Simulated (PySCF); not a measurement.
Compound: C₇H₇GeN.
Geometry (PBE0-D3(BJ)/def2-SVP, Å), atoms numbered from 1 in this order:
```
atom  x, y, z in Å
C1     3.420    1.644    0.468
C2     2.789    0.621    0.279
Ge3    1.771   -0.958   -0.005
C4    -0.107   -0.448   -0.114
C5    -1.061   -1.309   -0.666
C6    -2.395   -0.902   -0.705
N7    -2.821    0.271   -0.245
C8    -1.914    1.092    0.277
C9    -0.556    0.786    0.365
H10    3.982    2.546    0.632
H11    2.214   -1.631   -1.314
H12    2.011   -1.910    1.178
H13   -0.784   -2.287   -1.068
H14   -3.157   -1.563   -1.135
H15   -2.284    2.056    0.647
H16    0.142    1.509    0.796
```

All values: PBE0/pcSseg-1 and CAM-B3LYP/def2-SVPD (PySCF, non-relativistic), on one gas-phase PBE0-D3(BJ)/def2-SVP geometry that isn't relaxed in the solvent. The solvent is an IEF-PCM continuum (van der Waals radii × 1.2). The model holds no explicit solvent molecules, cavitation or dispersion. Spin–orbit coupling is left out although an atom past zinc is present.

Gas phase at PBE0/pcSseg-1: HOMO -7.43 eV, LUMO -1.21 eV, dipole 1.83 D.

Q: What does the continuum do to the energy, the frontier levels and the dipole at PBE0/pcSseg-1 in chloroform?

A: 
```csv
solvent,ε,E(solvent) − E(gas) (kcal/mol),polarisation term (kcal/mol),distortion of the solute (kcal/mol),HOMO (eV),LUMO (eV),dipole (D)
chloroform,4.711,-4.47,-4.95,0.48,-7.54,-1.20,2.30
```

The first energy column is the sum of the next two and covers electrostatics alone.

Q: Which radius a makes the point-dipole formula ΔE = −[(ε − 1)/(2ε + 1)]·μ²/a³ give the value in chloroform, with the gas-phase dipole?

A: μ = 0.722 au and |ΔE| = 0.00712 Eh give a = 1.57 Å; the farthest nucleus lies 4.73 Å from the centroid of the nuclei, so such a sphere wouldn't even hold the nuclei. The formula assumes a rigid point dipole at the centre of a sphere.

Q: Give the dipole vector in the frame of the coordinates (D, pointing from negative to positive charge), gas and chloroform.

A: Gas (1.81, -0.30, 0.11), solvent (2.25, -0.51, 0.10). Its length changes by +26 % and its direction by 3°.

Q: Which Hirshfeld charges (PBE0/pcSseg-1) respond most in chloroform (means over atoms taken as equivalent)?

A: 
```json
{"atoms": "N7", "environment": "pyridine-type nitrogen", "gas (e)": "-0.161", "solvent (e)": "-0.185", "change": "-0.024"}
{"atoms": "C2", "environment": "alkyne carbon", "gas (e)": "-0.154", "solvent (e)": "-0.164", "change": "-0.010"}
{"atoms": "H10", "environment": "alkyne hydrogen", "gas (e)": "+0.101", "solvent (e)": "+0.110", "change": "+0.009"}
{"atoms": "H13/H16", "environment": "aromatic hydrogen", "gas (e)": "+0.048", "solvent (e)": "+0.055", "change": "+0.007"}
{"atoms": "H14/H15", "environment": "aromatic hydrogen", "gas (e)": "+0.053", "solvent (e)": "+0.057", "change": "+0.004"}
{"atoms": "C6/C8", "environment": "aromatic CH next to a ring nitrogen", "gas (e)": "+0.018", "solvent (e)": "+0.014", "change": "-0.004"}
```

Gas phase at CAM-B3LYP/def2-SVPD: HOMO -8.85 eV, LUMO -0.15 eV, dipole 1.90 D.

Q: What does the continuum do to the energy, the frontier levels and the dipole at CAM-B3LYP/def2-SVPD in chloroform?

A: 
```csv
solvent,ε,E(solvent) − E(gas) (kcal/mol),polarisation term (kcal/mol),distortion of the solute (kcal/mol),HOMO (eV),LUMO (eV),dipole (D)
chloroform,4.711,-4.24,-4.78,0.54,-8.94,-0.13,2.43
```

The atom shares or the degeneracy of the HOMO differ from the gas phase in chloroform, so that column needn't follow one orbital.

Q: How does the static polarisability (CAM-B3LYP/def2-SVPD, frozen core, with the continuum's full static response) change?

A: 
```tsv
medium	isotropic (au)	principal values (au)	⟨r²⟩ of the electrons (bohr²)
gas	112.9	74.4, 120.1, 144.2	1839.2
chloroform	141.7	93.6, 154.1, 177.3	1839.4
```

The isotropic value in chloroform is 1.25 times the gas-phase one; no cavity-field correction is applied. ⟨r²⟩ is taken about the centre of nuclear charge.

Wall times with 16 atoms in the input: PBE0/pcSseg-1 NMR shielding (2 runs), 29 to 30 s each; TDDFT CAM-B3LYP/def2-SVPD (2 runs), 54 s to 7.5 min each. They ran on one thread of Arm Neoverse V2. The times give a sense of scale, and aren't a controlled comparison. The hosts were shared, so the times are rough.
